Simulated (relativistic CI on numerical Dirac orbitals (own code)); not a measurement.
## Cubic crystal-field splitting of Pa4+ by operator equivalents

Problem. Pa4+ (5f) sits in a cubic field with the Wybourne parameters B⁴₀ = 9140 and B⁶₀ = 1500 cm⁻¹. Find the levels of its ground J multiplet, neglecting the mixing with the other J.

Working.
1. One f electron has the ground level ²F5/2 with g_J = 6/7 and the Stevens factor β = 2/315. Rank 6 cannot act within J = 5/2.
2. Stevens form: B₄ = β B⁴₀/8 = 7.2540 cm⁻¹, in H = B₄(O₄⁰ + 5O₄⁴).
3. The eigenvalues of O₄⁰ + 5O₄⁴ for J = 5/2 are −240 (Γ7 doublet) and +120 (Γ8 quartet): E(Γ7) = -1741.0, E(Γ8) = 870.5 cm⁻¹.
4. Order and energies above the lowest: Γ7 0.0, Γ8 2611.4 cm⁻¹. A Γ7 ground doublet has the isotropic |g| = 1.429.

Check. Diagonalising spin-orbit coupling (free-ion gap 5501 cm⁻¹, from a Dirac-Coulomb-Breit calculation) and field together in all 14 states gives Γ7 0.0, Γ8 2224.5 cm⁻¹, with |g| = 1.204. The other multiplet starts at 5469 cm⁻¹; the differences from the hand values come from J mixing and grow with the ratio of the field to that gap.
